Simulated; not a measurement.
Values are calculated unless marked as measured or tabulated.
Dispersion coefficients C6 (hartree bohr^6) between ground-configuration atoms and ions, from the Casimir-Polder integral (3/pi) of alpha_A(iw) alpha_B(iw). Level of theory: non-relativistic Kohn-Sham, LDA (Slater exchange, Perdew-Wang correlation), spin-polarised, spherical densities, point nucleus; open shells are filled with parallel spins first (spin-orbit coupling, left out, can overturn this in heavy ions) (a radial shooting solver on a logarithmic mesh with Libxc functionals). Response by self-consistent Sternheimer equations with the Hartree and adiabatic LDA kernel. For heavy and open-shell atoms this level of theory can miss by tens of per cent.

C6      Pd+     Li   Te2+   Rb2+     Se    Sr+   Ni3+     V+
Pd+   70.56
Li    167.6   1143
Te2+  85.18  221.7  104.5
Rb2+  48.47  102.2  57.93  33.68
Se    122.1  372.2  152.9  81.76  230.3
Sr+   179.1  874.1  230.3  114.3  367.3  735.7
Ni3+  15.90  27.43  18.36  11.18  24.63  32.92  4.136
V+    65.88  214.9  81.74  44.00  122.6  205.0  13.70  66.73

Static polarisabilities (bohr^3): Pd+ ([Kr] 4d9) 11.61, Li ([He] 2s1) 143.7, Te2+ ([Kr] 4d10 5s2 5p2) 15.56, Rb2+ ([Ar] 3d10 4s2 4p5) 6.741, Se ([Ar] 3d10 4s2 4p4) 27.53, Sr+ ([Kr] 5s1) 87.65, Ni3+ ([Ar] 3d7) 1.744, V+ ([Ar] 3d4) 17.58. The combination rule 2 Ca Cb / ((alpha_b/alpha_a) Ca + (alpha_a/alpha_b) Cb) gives 100.2 for Rb2+-Sr+, against 114.3 from the integral.

Time and hardware: 8 timed runs behind this took 0.28 to 2.6 s of wall time each (median 1.8 s), on one thread (processor not recorded).
